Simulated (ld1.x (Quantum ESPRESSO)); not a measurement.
## Building the PAW potential for plutonium (Pu) (PBEsol, scalar-relativistic).

plutonium, PAW, made with ld1.x (Quantum ESPRESSO) 7.5 (PBEsol, scalar-relativistic). Core [Xe] 4f14 5d10, reference 5f5 6s2 6p6 6d0 7s0 7p0 (charge +3). Waves: 6s (bound): rcut 1.85, rcutus 2.35 bohr; 7s (bound, empty): rcut 1.85, rcutus 2.35 bohr; 6p (bound): rcut 2.15, rcutus 2.35 bohr; 7p (bound, empty): rcut 2.15, rcutus 2.35 bohr; 6d (bound, empty): rcut 2.40, rcutus 2.60 bohr; 6d channel at 3.3 Ry: rcut 2.40, rcutus 2.60 bohr; 5f (bound): rcut 1.45, rcutus 1.80 bohr; 5f channel at 0.45 Ry: rcut 1.45, rcutus 1.80 bohr. Local part: all-electron potential smoothed inside 2.00 bohr (lloc = -2). Core correction: Bessel-smoothed model core, default radius (core density twice the valence density). Augmentation charge: BESSEL, radius 1.55 bohr.

Results:

```
Largest excitation error                  : +143 meV (all-electron minus pseudo) for 5f6 6s2 6p5 6d0 7s2 7p0, out of 7 test configurations
Lowest eigenvalue of the overlap operator : -0.11 (p channel); it is negative, so in a basis up to 400 Ry S is not positive definite and the file is unfit for use
```

The ghost test of this file was not conclusive. Its overlap operator is not positive definite in a basis up to 400 Ry (lowest eigenvalue s -0.07, p -0.11), so the file is unfit for use: the generalised eigenproblem breaks down once the basis is large enough, and its test numbers describe a broken file.

Generation and tests took about 3.1 s on one core of a shared server CPU.
